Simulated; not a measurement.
Results of a calculation; reference values are marked as such.
Q: The mean radii <r> (bohr) of the occupied orbitals of an atom or ion are listed with their occupations. Code: a radial shooting solver on a logarithmic mesh with Libxc functionals. Model: scalar-relativistic Kohn-Sham, SCAN, spin-polarised, spherical densities, finite nucleus; meta-GGA in the generalised Kohn-Sham scheme; Fermi nuclear charge, rms radius of each element as measured or else 0.836 A^(1/3) + 0.57 fm.

| orbital | occ. | <r> |
|---|---|---|
| 1s down | 1 | 0.01124 |
| 1s up | 1 | 0.01124 |
| 2s up | 1 | 0.04710 |
| 2s down | 1 | 0.04710 |
| 2p up | 3 | 0.04576 |
| 2p down | 3 | 0.04576 |
| 3s up | 1 | 0.1221 |
| 3s down | 1 | 0.1221 |
| 3p up | 3 | 0.1294 |
| 3p down | 3 | 0.1294 |
| 3d up | 5 | 0.1188 |
| 3d down | 5 | 0.1188 |
| 4s up | 1 | 0.2614 |
| 4s down | 1 | 0.2614 |
| 4p up | 3 | 0.2872 |
| 4p down | 3 | 0.2872 |
| 4d up | 5 | 0.2968 |
| 4d down | 5 | 0.2968 |
| 4f up | 7 | 0.2852 |
| 4f down | 7 | 0.2852 |
| 5s up | 1 | 0.5262 |
| 5s down | 1 | 0.5262 |
| 5p up | 3 | 0.5992 |
| 5p down | 3 | 0.5992 |
| 5d up | 5 | 0.6864 |
| 5d down | 5 | 0.6863 |
| 6s up | 1 | 1.148 |
| 6s down | 1 | 1.146 |
| 6p up | 3 | 1.452 |
| 6p down | 3 | 1.444 |
| 5f up | 7 | 0.9366 |
| 5f down | 7 | 0.9325 |
| 6d up | 1 | 2.122 |

Name the element and its charge. Open shells, if any, are filled with parallel spins first.

A: Z = 104, rutherfordium, charge +3: Rf3+ in [Rn] 5f14 6d1. The 1s radius gives Z: for a bare nucleus <r> = (2 gamma + 1)/(2Z) with gamma = sqrt(1 - (Z/c)^2), 0.01107 bohr for Z = 104, and screening makes it slightly larger (0.01124 here). The occupations add up to 101, and the charge is Z minus that.

Time and hardware: the run behind this took 0.45 s on one thread (processor not recorded).
